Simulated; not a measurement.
Species: Fr+. Configuration: [Rn]. All-electron calculation, Dirac Kohn-Sham, relativistic LDA (MacDonald-Vosko exchange, VWN5 correlation), spin-unpolarised, spherical densities, finite nucleus; Fermi nuclear charge, rms radius 5.6951 fm. Program: a radial shooting solver on a logarithmic mesh with Libxc functionals.

Radial electron density D(r) = 4 pi r^2 rho(r):

| r (bohr) | D(r) (e/bohr) |
|---|---|
| 0.0009005 | 14.57 |
| 0.00122 | 22.12 |
| 0.001654 | 32.88 |
| 0.002224 | 47.12 |
| 0.003014 | 65.78 |
| 0.004084 | 87.48 |
| 0.005491 | 108.6 |
| 0.007442 | 125.1 |
| 0.01001 | 130.5 |
| 0.01356 | 124.3 |
| 0.01838 | 115.6 |
| 0.02471 | 121.7 |
| 0.03349 | 147.4 |
| 0.04502 | 165.5 |
| 0.06102 | 149.7 |
| 0.0827 | 132.8 |
| 0.1112 | 152.8 |
| 0.1507 | 146.7 |
| 0.2042 | 99.34 |
| 0.2746 | 103.6 |
| 0.3721 | 101.4 |
| 0.5003 | 54.86 |
| 0.678 | 33.94 |
| 0.9189 | 25.28 |
| 1.235 | 13.13 |
| 1.674 | 7.290 |
| 2.269 | 4.144 |
| 3.051 | 1.494 |
| 4.135 | 0.2576 |
| 5.559 | 0.01922 |
| 7.534 | 0.0004127 |

D(r) has 4 maxima, at r = 0.00985, 0.0457, 0.127, 0.320 bohr, and minima at 0.0196, 0.0807, 0.228 bohr, inside which lie 2.04, 10.95, 30.15 electrons.

The calculation behind this took 0.18 s of wall time on one thread (processor not recorded).
